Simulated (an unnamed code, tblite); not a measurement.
Removing and adding an electron: C48H46, a nanocrystal cut from hexagonal diamond. Total charge 0; singlet. Geometry: PBE-D4/def2-SVP. The unnamed code, gas phase; energy differences of separate SCF runs; the oxidised species was run as a doublet alone; the reduced species was run as a doublet alone.

Cartesian coordinates in Å:
```
C -2.750 0.658 2.336
C -3.184 2.106 2.079
C -1.273 0.587 2.857
C -0.636 1.988 2.983
C 1.262 0.458 3.730
C 0.843 1.915 3.500
C -2.206 2.726 1.074
C -0.729 2.656 1.595
C 1.804 2.521 2.471
C -2.472 -1.608 1.232
C -2.852 -0.138 1.028
C -0.998 -1.683 1.750
C -0.399 -0.264 1.903
C 1.541 -1.795 2.626
C 1.101 -0.338 2.427
C -1.917 0.487 -0.027
C -2.300 1.964 -0.255
C -0.425 0.416 0.498
C 0.159 1.859 0.607
C 2.009 0.295 1.349
C 1.659 1.784 1.132
C -1.374 2.568 -1.316
C 0.101 2.498 -0.802
C 2.632 2.357 0.092
C -2.632 -2.357 -0.092
C -0.101 -2.498 0.802
C 1.374 -2.568 1.316
C -1.659 -1.784 -1.132
C -2.009 -0.295 -1.349
C -0.159 -1.859 -0.607
C 0.425 -0.416 -0.498
C 2.300 -1.964 0.255
C 1.917 -0.487 0.027
C -1.101 0.338 -2.427
C -1.540 1.795 -2.626
C 0.399 0.264 -1.903
C 0.998 1.683 -1.750
C 2.852 0.138 -1.028
C 2.472 1.608 -1.232
C -1.804 -2.521 -2.471
C 0.729 -2.656 -1.595
C 2.206 -2.726 -1.074
C -0.843 -1.915 -3.500
C -1.262 -0.458 -3.730
C 0.636 -1.988 -2.983
C 1.273 -0.587 -2.857
C 3.184 -2.106 -2.079
C 2.750 -0.658 -2.336
H -3.424 0.192 3.085
H -3.219 2.690 3.021
H -4.214 2.122 1.662
H -1.280 0.095 3.850
H -1.223 2.585 3.709
H 0.674 -0.011 4.546
H 2.325 0.416 4.053
H 0.921 2.476 4.454
H -2.479 3.787 0.891
H -0.335 3.690 1.656
H 1.626 3.607 2.338
H 2.853 2.423 2.829
H -3.152 -2.046 1.993
H -3.897 -0.081 0.647
H -1.005 -2.165 2.748
H 0.967 -2.266 3.451
H 2.606 -1.812 2.942
H -3.350 2.001 -0.623
H 3.063 0.239 1.710
H -1.660 3.630 -1.471
H 0.493 3.532 -0.728
H 2.469 3.447 -0.035
H 3.672 2.243 0.467
H -3.672 -2.243 -0.467
H -2.469 -3.447 0.035
H -0.493 -3.532 0.728
H 1.660 -3.630 1.471
H -3.063 -0.239 -1.710
H 3.350 -2.001 0.623
H -2.606 1.812 -2.942
H -0.967 2.266 -3.451
H 1.005 2.165 -2.748
H 3.897 0.081 -0.647
H 3.152 2.046 -1.993
H -2.853 -2.423 -2.829
H -1.626 -3.607 -2.338
H 0.335 -3.690 -1.656
H 2.479 -3.787 -0.891
H -0.921 -2.476 -4.454
H -2.325 -0.416 -4.053
H -0.674 0.011 -4.546
H 1.223 -2.585 -3.709
H 1.280 -0.095 -3.850
H 4.214 -2.122 -1.662
H 3.219 -2.690 -3.021
H 3.424 -0.192 -3.085
```

The xTB rows come from tblite. Single mean-field runs in def2-TZVP are fitted with def2-universal-jkfit. HOMO above LUMO, or a gap near zero within one spin, warns that the state may not be the lowest or that an electron is smeared out.

Task: Estimate orbital energies and vertical ionisation energies and electron affinities at: GFN1-xTB; GFN2-xTB; LDA (SPW92)/def2-TZVP; PBE-D4/def2-TZVP; PBE0-D4/def2-TZVP.

Result: 
```csv
level,−HOMO (eV),vertical IE (eV),−LUMO (eV),vertical EA (eV),HOMO–LUMO gap (eV),IE − EA (eV),remarks
GFN1-xTB,10.78,12.38,3.37,1.91,7.41,10.47,–
GFN2-xTB,9.55,11.13,0.73,-0.91,8.82,12.04,–
LDA (SPW92)/def2-TZVP,4.97,–,0.45,-0.73,4.52,–,HOMO above zero (-1 doublet)
PBE-D4/def2-TZVP,4.85,6.55,0.23,-0.86,4.62,7.42,"HOMO above zero (-1 doublet), gap within one spin near zero (+1 doublet)"
PBE0-D4/def2-TZVP,5.95,7.11,-0.56,-1.33,6.51,8.44,HOMO above zero (-1 doublet)
```

Run but left out: LDA (SPW92)/def2-TZVP (charge +1 doublet: an occupied level 0.02 eV above an empty one).   A HOMO above zero means that the electron is unbound at that level or that self-interaction error raises the level; the energy of removing that electron tells which. Raw xTB energy differences between charge states are shifted by several eV; the methods need an empirical correction for them. Sets without diffuse functions give affinities that are too small. A negative affinity means that the extra electron isn't bound; its size then hangs on the basis.

Time and hardware: timed runs behind this (inputs of 94 atoms), on AMD EPYC 7R13. Among them: PBE-D4/def2-TZVP single point in the unnamed code (3 runs), 21 to 41 s each on one NVIDIA H100 GPU, with 11 threads; PBE0-D4/def2-TZVP single point in the unnamed code (3 runs), 18 to 93 s each on one NVIDIA H100 GPU, with 11 threads. Each time covers all that its run computed. The hosts were shared with other jobs. The unnamed code was a development build.
